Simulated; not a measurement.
Results of a calculation; reference values are marked as such.
Kinetic energies: the exact non-interacting value of the Kohn-Sham orbitals and orbital-free approximations, as 100 (|E| - |E exact|)/|E exact|, negative where the magnitude is too small. Species: I35+ [Ar]; Ca [Ar] 4s2; Fr [Rn] 7s1; Be [He] 2s2; Cd [Kr] 4d10 5s2. Code: a radial shooting solver on a logarithmic mesh with Libxc functionals. Model: non-relativistic Kohn-Sham, exchange-only PBE, spin-polarised, spherical densities, point nucleus. Every spin shell is full or empty, so the densities are truly spherical. Functionals are evaluated on that one density, not self-consistently.

functional          I35+       Ca       Fr       Be       Cd
exact (hartree)  5969.27  676.576  22474.3  14.5450  5464.52
Thomas-Fermi       -6.72    -6.95    -4.48   -10.26    -5.35
TF + vW           +41.64   +49.71   +29.93   +83.27   +36.76
TF + vW/9          -1.35    -0.65    -0.65    +0.14    -0.67
TF + vW/5          +2.95    +4.38    +2.40    +8.45    +3.07
LC94               -0.61    +0.08    +0.04    +0.10    +0.08
APBEK              -0.54    +0.20    +0.06    +0.11    +0.13
revAPBEK           -0.30    +0.51    +0.19    +0.94    +0.32
Perdew 92          -1.33    -0.64    -0.65    +0.16    -0.66
Thakkar            -1.08    -0.21    -0.79    +0.35    -0.55
Pearson            -1.80    -1.41    -0.80    -4.19    -0.92
LKT               +22.41   +27.91   +15.43   +54.27   +19.49
PG1               +17.70   +22.41   +12.02   +46.83   +15.32
DePristo-Kress     -0.67    +0.01    -0.18    -1.39    -0.08
Ernzerhof          -0.90    -0.13    -0.45    +2.22    -0.39

Run times: 5 timed runs behind this took 0.09 to 0.33 s of wall time each (median 0.16 s), on one thread (processor not recorded).
